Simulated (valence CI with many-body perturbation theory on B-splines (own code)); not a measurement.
# Hyperfine factors and g values of Fr LXVI

Computed by configuration interaction combined with many-body perturbation theory (CI+MBPT): four valence electrons over a frozen Dirac-Fock core [Ar], a basis of 9 s, 9 p, 10 d, 8 f, 5 g, 3 h, 1 i functions for each j, with the one-electron correlation potential Σ1, the two-electron term Σ2, the three-electron term Σ3, Breit, model QED; selected CI, second order for the rest (own B-spline code, finite nucleus).

The last digits are not significant, and no measured levels were compared; by estimate large intervals hold to a few tenths of a per cent, small ones and those within an open d or f shell to about a per cent. The list stops below the first excitations out of the core. Only levels of the ground parity were solved; by the run's estimate the other parity begins above the list, which can be wrong where configurations are misplaced.

A/g_I is the dipole constant over the nuclear g factor μ/I (μ in nuclear magnetons, uniformly magnetised nucleus), B/Q the quadrupole constant per barn. Both hold the static response of the core; the bare values leave it out. Large factors of s and p1/2 electrons are usually good to 5 to 10 %; those of open d and f shells near neutrality can be off by tens of per cent, and small factors of p3/2, d and f electrons come from cancelling terms and can be off by a factor of two or in sign, in half-filled shells by more. B is blank for J = 1/2, where it vanishes, and for nearly pure S terms. Energies count from the lowest level. Levels with J = 0 are left out.

Levels are named by their leading jj configuration (3d3/2^4 stands for four electrons in 3d with j = 3/2), which in mixed levels can hold well under half, so a name can repeat and another be missing.

| Level | E (eV) | g | A/g_I (MHz) | A/g_I bare | B/Q (MHz/b) | B/Q bare |
| --- | --- | --- | --- | --- | --- | --- |
| (3d3/2^3 3d5/2) J=1 | 145.68 | 1.485 | -17200 | -14500 | 31600 | 31700 |
| (3d3/2^3 3d5/2) J=4 | 159.28 | 1.044 | 115000 | 115000 | 10600 | 10200 |
| (3d3/2^3 3d5/2) J=2 | 165.16 | 1.163 | 79400 | 80600 | 122000 | 123000 |
| (3d3/2^3 3d5/2) J=3 | 168.84 | 1.084 | 104000 | 105000 | 99600 | 100000 |

Cost: the calculation behind this needed 67 s of wall time on one thread of Arm Neoverse V2. The host was shared with other jobs.
